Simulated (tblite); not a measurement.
Species: CH9AsNSi2 (doublet state).
Bonds: C1–As2, As2–Si3, As2–Si4, Si4–N5. Hydrogens: H6, H7, H8 on C1; H9, H10, H11 on Si3; H12 on Si4; H13, H14 on N5.

Computed with GFN2-xTB (tblite), gas phase: L-BFGS steps from a force-field or distance-geometry start until the largest atomic force falls under 0.01 eV/Å.

At the end of the run (lengths in Å): Si4–N5 1.741, As2–Si4 2.368, N5–H13 1.009, N5–H14 1.007, C1–H8 1.091, C1–As2 1.981, C1–H6 1.090, As2–Si4–N5 102.9°, Si3–As2–Si4 96.0°, C1–As2–Si3 96.4°, C1–As2–Si4 94.4°, C1–As2–Si4–N5 177°, H12–Si4–As2–C1 -75°, H13–N5–Si4–As2 -55°.

Question: These geometries were met on the way; a selection of coordinates is given. Order them by energy above the end point, lowest first.
A. Si4–N5 1.721, As2–Si4 2.378, N5–H13 1.005, N5–H14 1.009, C1–H8 1.092, C1–As2 1.979, C1–H6 1.091, As2–Si4–N5 110.0°, Si3–As2–Si4 94.0°, C1–As2–Si3 97.7°, C1–As2–Si4 93.2°, C1–As2–Si4–N5 -170°, H12–Si4–As2–C1 -59°, H13–N5–Si4–As2 -57°
B. Si4–N5 1.736, As2–Si4 2.371, N5–H13 1.008, N5–H14 1.008, C1–H8 1.085, C1–As2 1.972, C1–H6 1.087, As2–Si4–N5 107.6°, Si3–As2–Si4 93.0°, C1–As2–Si3 94.0°, C1–As2–Si4 93.2°, C1–As2–Si4–N5 -167°, H12–Si4–As2–C1 -48°, H13–N5–Si4–As2 -58°
C. Si4–N5 1.803, As2–Si4 2.325, N5–H13 1.045, N5–H14 1.036, C1–H8 1.117, C1–As2 1.956, C1–H6 1.114, As2–Si4–N5 109.3°, Si3–As2–Si4 92.9°, C1–As2–Si3 94.0°, C1–As2–Si4 93.3°, C1–As2–Si4–N5 -168°, H12–Si4–As2–C1 -48°, H13–N5–Si4–As2 -54°
D. Si4–N5 1.731, As2–Si4 2.393, N5–H13 1.005, N5–H14 1.009, C1–H8 1.090, C1–As2 1.977, C1–H6 1.090, As2–Si4–N5 104.6°, Si3–As2–Si4 95.4°, C1–As2–Si3 98.3°, C1–As2–Si4 92.1°, C1–As2–Si4–N5 -170°, H12–Si4–As2–C1 -63°, H13–N5–Si4–As2 -64°
E. Si4–N5 1.723, As2–Si4 2.379, N5–H13 1.005, N5–H14 1.007, C1–H8 1.091, C1–As2 1.969, C1–H6 1.090, As2–Si4–N5 106.3°, Si3–As2–Si4 92.2°, C1–As2–Si3 95.3°, C1–As2–Si4 93.4°, C1–As2–Si4–N5 -165°, H12–Si4–As2–C1 -54°, H13–N5–Si4–As2 -70°

Answer: D (0.045 eV), A (0.078 eV), E (0.128 eV), B (0.213 eV), C (0.358 eV).

| step | E above end (eV) | rms distance from the end, all atoms (Å) | largest force (eV/Å) | rms shift of all bonds from the end (Å) |
| --- | --- | --- | --- | --- |
| 57 | 0.045 | 0.242 | 0.336 | 0.008 |
| 44 | 0.078 | 0.297 | 0.235 | 0.007 |
| 11 | 0.128 | 0.424 | 0.204 | 0.007 |
| 3 | 0.213 | 0.449 | 0.503 | 0.005 |
| 0 | 0.358 | 0.457 | 1.484 | 0.029 |

Rows stand in the order of the answer.
